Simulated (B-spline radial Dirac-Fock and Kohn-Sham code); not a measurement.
**Magnetic form factor of the 5f shell of Fm¹¹⁺**

System: fermium as Fm¹¹⁺, configuration [Xe] 4f14 5d10 5f7 6s2 6p2.

Input file task.json (cfg lists n, l and occupation; rrms is the nuclear radius in fm):

```json
{"items": [{
  "Z": 100,
  "q": 11,
  "cfg": [[1, 0, 2], [2, 0, 2], [2, 1, 6], [3, 0, 2], [3, 1, 6], [3, 2, 10], [4, 0, 2], [4, 1, 6], [4, 2, 10], [4, 3, 14], [5, 0, 2], [5, 1, 6], [5, 2, 10], [5, 3, 7], [6, 0, 2], [6, 1, 2]],
  "A": 257,
  "rrms": 5.8852,
  "do": ["scatter"],
  "s": [0.0, 0.05, 0.1, 0.15, 0.2, 0.25, 0.3, 0.35, 0.4, 0.45, 0.5, 0.6, 0.7, 0.8, 0.9, 1.0, 1.1, 1.2, 1.4, 1.6, 1.8, 2.0, 2.5, 3.0, 3.5, 4.0, 5.0, 6.0],
  "pz": [0, 0.1, 0.2, 0.3, 0.4, 0.5, 0.6, 0.8, 1.0, 1.2, 1.4, 1.6, 1.8, 2.0, 2.5, 3.0, 4.0, 5.0, 7.0, 10.0, 15.0, 20.0, 30.0, 40.0, 60.0, 100.0],
  "hv_scatter": [1000, 2000, 17479.3, 20000, 50000, 100000, 500000, 1000000]
}]}
```

Launch: `python xray_run.py task.json out`

Level of theory: configuration-average Dirac-Fock orbitals; a radial atomic solver. ⟨j_K⟩ is the integral of the 5f radial density with the spherical Bessel function j_K(4πsr), s = sin θ/λ.

| s (Å⁻¹) | ⟨j0⟩ | ⟨j2⟩ | ⟨j4⟩ | ⟨j6⟩ |
| --- | --- | --- | --- | --- |
| 0 | 1.0000 | 0.0000 | 0.0000 | 0.0000 |
| 0.05 | 0.9830 | 0.0068 | 0.0000 | 0.0000 |
| 0.1 | 0.9337 | 0.0262 | 0.0003 | 0.0000 |
| 0.15 | 0.8566 | 0.0556 | 0.0013 | 0.0000 |
| 0.2 | 0.7587 | 0.0912 | 0.0038 | 0.0001 |
| 0.25 | 0.6480 | 0.1288 | 0.0085 | 0.0004 |
| 0.3 | 0.5326 | 0.1641 | 0.0157 | 0.0009 |
| 0.35 | 0.4201 | 0.1938 | 0.0256 | 0.0021 |
| 0.4 | 0.3161 | 0.2156 | 0.0377 | 0.0040 |
| 0.45 | 0.2249 | 0.2282 | 0.0514 | 0.0068 |
| 0.5 | 0.1486 | 0.2316 | 0.0658 | 0.0107 |
| 0.6 | 0.0421 | 0.2147 | 0.0928 | 0.0216 |
| 0.7 | -0.0112 | 0.1766 | 0.1122 | 0.0353 |
| 0.8 | -0.0271 | 0.1307 | 0.1210 | 0.0497 |
| 0.9 | -0.0217 | 0.0869 | 0.1192 | 0.0622 |
| 1 | -0.0073 | 0.0508 | 0.1092 | 0.0712 |
| 1.1 | 0.0085 | 0.0245 | 0.0940 | 0.0760 |
| 1.2 | 0.0216 | 0.0074 | 0.0766 | 0.0765 |
| 1.4 | 0.0350 | -0.0056 | 0.0432 | 0.0678 |
| 1.6 | 0.0341 | -0.0027 | 0.0187 | 0.0520 |

Radial moments of the shell: ⟨r²⟩ = 0.9292, ⟨r⁴⟩ = 1.368, ⟨r⁶⟩ = 2.952 in powers of bohr.

Values without a named source are computed, but for edge energies of neutral atoms, which are taken from tables.
